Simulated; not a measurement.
Ra LXXXVI, configuration [He] 2s1.

All-electron calculation, scalar-relativistic Kohn-Sham, r2SCAN, spin-polarised, spherical densities, finite nucleus; open shells are filled with parallel spins first (spin-orbit coupling, left out, can overturn this in heavy ions); meta-GGA in the generalised Kohn-Sham scheme; Fermi nuclear charge, rms radius 5.7211 fm. Program: a radial shooting solver on a logarithmic mesh with Libxc functionals.

Energy parts (eV):
| part | energy |
|---|---|
| total | -266107.80 |
| kinetic | 342962.46 |
| electron-nucleus | -611976.96 |
| Hartree | 4999.46 |
| exchange-correlation | -2092.76 |

Orbitals (lengths in bohr, moments of r in powers of bohr; r(90%) holds 90 % of the orbital's charge):
| orbital | occ. | eigenvalue (eV) | <r^2> | <r^4> | r(90%) |
|---|---|---|---|---|---|
| 1s up | 1 | -116225.0 | 0.0002934 | 2.419e-07 | 0.0267 |
| 1s down | 1 | -116191.9 | 0.0002933 | 2.414e-07 | 0.0267 |
| 2s up | 1 | -29411.98 | 0.004098 | 0.00002872 | 0.0912 |

The highest occupied level is 2s up at -29412 eV. The density falls to 0.001 e/bohr^3 at r = 0.23 bohr. Summed over all electrons, <r^2> = 0.004684 bohr^2, which gives a Langevin (diamagnetic) susceptibility term of -0.00371 x 10^-6 cm^3/mol. The electron density at the nucleus is 4.407e+06 e/bohr^3 (large components only).

The calculation behind this took 0.05 s of wall time on one thread (processor not recorded).
